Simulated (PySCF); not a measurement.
## What went wrong, or what changed?

The sound run of [Tl(OCH3)2]+ (singlet) uses PySCF 2.14.0, RKS B3LYP, Tl def2-SVP with ECP60, O def2-SVP, C def2-SVP, H def2-SVP; non-relativistic Hamiltonian with scalar-relativistic core potentials where named; density fitting; no spin-orbit coupling, grid (50, 194), threshold 1e-8 and 55 cycles at the relaxed geometry:
```xyz
11

Tl    0.0000    0.2676   -0.0434
O     2.0137    0.4317    0.2279
C     2.9816   -0.0722   -0.6925
H     2.9107    0.3902   -1.6895
H     3.9399    0.2395   -0.2366
H     2.9719   -1.1710   -0.7629
O    -2.0137    0.4317    0.2279
C    -2.9816   -0.0722   -0.6925
H    -2.9107    0.3902   -1.6895
H    -2.9719   -1.1710   -0.7629
H    -3.9399    0.2395   -0.2366
```
This run, with dm0 from free metal ions and neutral atoms, differs:

```python
mol = gto.M(atom='''
Tl     0.00000     0.26757    -0.04344
O      2.01365     0.43168     0.22787
C      0.48556     0.21225    -0.14914
H      2.91074     0.39017    -1.68947
H      3.93987     0.23946    -0.23659
H      2.97186    -1.17097    -0.76291
O     -2.01365     0.43168     0.22787
C     -2.98163    -0.07215    -0.69248
H     -2.91074     0.39017    -1.68947
H     -2.97186    -1.17097    -0.76291
H     -3.93987     0.23946    -0.23659''',
    basis={'Tl': 'def2-SVP', 'O': 'def2-SVP', 'C': 'def2-SVP', 'H': 'def2-SVP'},
    ecp={'Tl': 'def2-SVP'},
    charge=1, spin=0)
mf = dft.RKS(mol, xc='B3LYP')
mf.grids.atom_grid = (50, 194)
mf = mf.density_fit()  # fitting sets: Tl def2-universal-JKFIT, O def2-universal-JKFIT, C def2-universal-JKFIT, H def2-universal-JKFIT
mf.conv_tol = 1e-08; mf.max_cycle = 62
mf.kernel(dm0)
mf.nuc_grad_method().kernel()
```

**Question.** What was changed, and how did it end?

**Answer.** One atom was put far too close to the first. It converged in 16 cycles, 913.348 eV from the sound run, largest force component 4802.13 eV/Å. The cycle limit differs too. These settings are unsound on purpose: the numbers aren't the compound's.
```
init E= -383.335884147874
cycle= 1 E= -367.761477422461  delta_E= 15.6  |g|= 2.14  |ddm|= 94.1
cycle= 2 E= -361.298394546782  delta_E= 6.46  |g|= 4.03  |ddm|= 45.3
cycle= 3 E= -367.36697010633  delta_E= -6.07  |g|= 1.87  |ddm|= 15.4
cycle= 4 E= -368.566758318042  delta_E= -1.2  |g|= 0.857  |ddm|= 9.42
cycle= 5 E= -368.634005827769  delta_E= -0.0672  |g|= 0.657  |ddm|= 9.53
...
cycle= 14 E= -368.764959271748  delta_E= -5.65e-08  |g|= 0.000114  |ddm|= 0.00198
cycle= 15 E= -368.764959283367  delta_E= -1.16e-08  |g|= 5.37e-05  |ddm|= 0.00157
cycle= 16 E= -368.764959286883  delta_E= -3.52e-09  |g|= 3.08e-05  |ddm|= 0.00079
Extra cycle  E= -368.764959286137  delta_E= 7.46e-10  |g|= 9.72e-05  |ddm|= 0.000745
converged SCF energy = -368.764959286137
```

Run from Python with OMP_NUM_THREADS=2; the lines above give its settings.
It took 8.2 s on 2 threads of Intel(R) Xeon(R) Platinum 8488C (Sapphire Rapids) (shared host).

A frequency check found unstable modes (1, the lowest at -34 cm⁻¹), so the relaxed geometry is a saddle point, or these are noise.
